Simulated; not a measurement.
The numbers below are computed, except where a source is named.
Species: Kr+. Configuration: [Ar] 3d9 4s2 4p5 5s1 (not the ground configuration).

Code: a radial shooting solver on a logarithmic mesh with Libxc functionals. Model: scalar-relativistic Kohn-Sham, r2SCAN, spin-polarised, spherical densities, finite nucleus; open shells are filled with parallel spins first; meta-GGA in the generalised Kohn-Sham scheme; Fermi nuclear charge, rms radius 4.1884 fm.

Energy parts (eV):
part                       energy
total                  -75827.922
kinetic                 77570.678
electron-nucleus      -181888.321
Hartree                 31087.328
exchange-correlation    -2597.607

Orbitals (lengths in bohr, moments of r in powers of bohr; <r^-3> diverges for s and p1/2; r(max) is where P^2 peaks):
orbital  occ.  eigenvalue (eV)   r(max)  <r^-3>
1s up       1        -14230.72  0.02708       -
1s down     1        -14230.55  0.02708       -
2s up       1        -1917.455   0.1541       -
2s down     1        -1915.844   0.1541       -
2p up       3        -1697.393   0.1235    1495
2p down     3        -1696.105   0.1235    1496
3s up       1        -304.1609   0.4641       -
3s down     1        -301.8566   0.4645       -
3p up       3        -233.1123   0.4601   228.3
3p down     3        -230.7447   0.4606   226.9
3d up       5        -116.4175   0.4071   28.18
3d down     4        -113.8399   0.4081   28.03
4s up       1         -43.9356    1.279       -
4s down     1         -42.3101    1.285       -
4p up       3         -27.4628    1.426   24.94
4p down     2         -25.9856    1.434   24.38
5s up       1          -8.4016    3.632       -

The highest occupied level is 5s up at -8.402 eV. Summed over all electrons, <r^2> = 45.77 bohr^2, which gives a Langevin (diamagnetic) susceptibility term of -36.2 x 10^-6 cm^3/mol. The electron density at the nucleus is 5.014e+04 e/bohr^3 (large components only). The spin density at the nucleus is 6.794 e/bohr^3 (1s -0.231, 2s -2.254, 3s 2.107, 4s 1.067, 5s 6.105). Spin moment in Bohr magnetons: 3.

The run behind this took 0.26 s of wall time on one thread (processor not recorded).
